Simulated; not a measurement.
Reactions of CH₅ClNSc (`[CH3][Sc]([NH2])[Cl]`).

Gas-phase electronic energies from the program, PBE0-D4/def2-TZVP geometries. CCSD(T)/CBS is the MP2 limit (def2-TZVPP, def2-QZVPP) plus CCSD(T) − MP2 in def2-TZVPP, frozen cores. This one scheme is used for every species. DFT in def2-TZVPP. B3LYP here is the variant with VWN-RPA as its local correlation; programs differ in this. For Sc outer-core shells are correlated without core-valence functions, which leaves a few kJ/mol of doubt a bond. Scalar relativity is left out up to krypton. One conformer a species, not always the lowest.

```
                                                            reaction  revPBE-D4 (kcal/mol)  CCSD/CBS(def2) (kcal/mol)  B3LYP-D4 (kcal/mol)
          `[CH3][Sc]([NH2])[Cl]` + HCl → `[CH3][Sc]([Cl])[Cl]` + NH₃                 -25.4                      -27.0                -26.4
           `[CH3][Sc]([NH2])[Cl]` + H–F → `[CH3][Sc]([F])[Cl]` + NH₃                 -29.2                      -28.0                -29.7
         `[CH3][Sc]([NH2])[Cl]` + CH₄ → `[CH3][Sc]([CH3])[Cl]` + NH₃                  32.2                       31.0                 33.4
          `[CH3][Sc]([NH2])[Cl]` + H₂O → `[NH2][Sc]([OH])[Cl]` + CH₄                 -47.8                      -47.7                -50.1
        `[CH3][Sc]([NH2])[Cl]` + CH₄ → `[CH3][Sc]([CH3])[NH2]` + HCl                  59.8                       60.6                 62.3
`[CH3][Sc]([NH2])[Cl]` + silanol → `[CH3][Sc]([NH2])[O][SiH3]` + HCl                   6.0                        4.8                  5.5
          `[CH3][Sc]([NH2])[Cl]` + HCl → `[NH2][Sc]([Cl])[Cl]` + CH₄                 -58.0                      -58.1                -60.0
        `[CH3][Sc]([NH2])[Cl]` + NH₃ → `[CH3][Sc]([NH2])[NH2]` + HCl                  29.2                       30.7                 30.4
 `[CH3][Sc]([NH2])[Cl]` + silanol → `[CH3][Sc]([Cl])[O][SiH3]` + NH₃                 -21.5                      -24.3                -23.1
         `[CH3][Sc]([NH2])[Cl]` + NH₃ → `[NH2][Sc]([NH2])[Cl]` + CH₄                 -30.9                      -29.9                -32.1
```

**Question.** Give the CCSD(T)/CBS values in the same order. (Estimate.)

**Answer.** The program gave: -26.7, -27.6, 31.3, -47.9, 60.5, 4.6, -58.3, 30.4, -24.1, -30.2 kcal/mol.

Largest T1 diagnostic: 0.015, for `[NH2][Sc]([OH])[Cl]`.

Wall-clock times of runs on species here (2 to 13 atoms): CCSD(T)/def2-QZVPP single point (5 runs), 0.75 to 10 s each on 2 threads; PBE0-D4/def2-TZVPP single point (17 runs), 0.15 to 5 s each on 2 to 4 threads, plus one NVIDIA H100 GPU for 2 of the runs; MP2/def2-QZVPP single point (12 runs), 4.3 to 24 s each on 2 to 4 threads, plus one NVIDIA H100 GPU for 2 of the runs; PBE0-D4/def2-TZVP vibrational analysis (17 runs), 0.8 s to 2.8 min each on 2 to 4 threads, plus one NVIDIA H100 GPU for 2 of the runs. They ran on various AMD EPYC and Arm Neoverse processors (where recorded). Some hosts and some GPUs were shared with other jobs. The program was a development build.
